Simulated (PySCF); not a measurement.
B(Cl)3(OH2) (BCl3H2O), SMILES ClB(Cl)Cl.O (of its parts, which are bonded in the computed structure), neutral, multiplicity 1.

Geometry: ωB97X-D3(BJ)/def2-SVP. The structure was generated by enumeration; whether it is a known compound was not checked.

Calculation: PySCF with r2SCAN/def2-TZVP.

Symmetry labels are those of the subgroup Cs that the program uses (full group Cs).

**Question.** List the valence orbital energies around the gap with their symmetry. (The exact figures need the calculation; the answer reports its results.)

**Answer.** 
```
orbital  symmetry  energy (eV)
-------  --------  -----------
HOMO−7         A"       -10.74
HOMO−6         A'       -10.40
HOMO−5         A'        -8.60
HOMO−4         A"        -8.34
HOMO−3         A'        -8.32
HOMO−2         A"        -7.89
HOMO−1         A'        -7.72
HOMO           A"        -7.29
LUMO           A'        -0.73
LUMO+1         A"         0.81
LUMO+2         A'         0.92
LUMO+3         A'         1.27
```
